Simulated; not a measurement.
## Which method gave which barrier?

Saddle point of CH4BBrS, singlet (CH₄BBrS ([CH3][B]([SH])[Br]) → CH₃BS ([CH3][B][S]) + HBr; bonds formed: Br2–H4; bonds broken: B1–Br2, S3–H4), PBE0-D4/def2-TZVP structure:

```
8
angstrom
B -0.5459 -0.0801 -0.0281
Br 0.6607 -0.8896 -2.0872
S -2.1097 -0.4844 -0.4848
H -0.9387 -0.8934 -1.6735
C 0.5327 0.4814 0.8946
H 0.0679 0.8506 1.8138
H 1.0683 1.3031 0.4135
H 1.2649 -0.2876 1.1517
```

Basis: def2-TZVPP, with def2-QZVPP for the basis limit; cores frozen in the correlated methods. Filled d shells of the heavier atoms are correlated. The def2 sets are not built for correlating such inner shells, so the correlated values are less sure here. B3LYP uses VWN-RPA correlation. Extrapolation: Hartree–Fock as exp(−7.88 √X), correlation as X^−2.97. Four methods, as single points on the PBE0-D4 structures, gave these electronic barriers from the start structure: 37.17, 41.55, 45.37, 55.39 kcal/mol.

Q: The methods were, in alphabetical order, B3LYP-D4, BLYP-D4, CCSD(T), HF. Which gave which? (A judgement: the text doesn't fix the answer.)

A: Computed: BLYP-D4 37.17; B3LYP-D4 41.55; CCSD(T) 45.37; HF 55.39 kcal/mol. For comparison, CCSD(T) at an estimated basis limit (MP2 extrapolated from triple and quadruple zeta, plus CCSD(T) − MP2 in triple zeta) gives 44.60 kcal/mol.

T1 diagnostic: at most 0.014. The end structure is not quite a true minimum (one mode of 35i cm⁻¹).

Labels in which every atom is bracketed show which atoms are joined, not bond orders.

For scale, one of the runs: CCSD(T)/def2-TZVPP, 208 basis functions, launched by `dft run in.yaml --threads 4 --pin off --events-out ev --progress --plain --max-ram 9574MiB`. The run took 110 s on 4 CPU threads of an Intel Xeon (shared host), with 2.8 GiB of host memory at its peak.
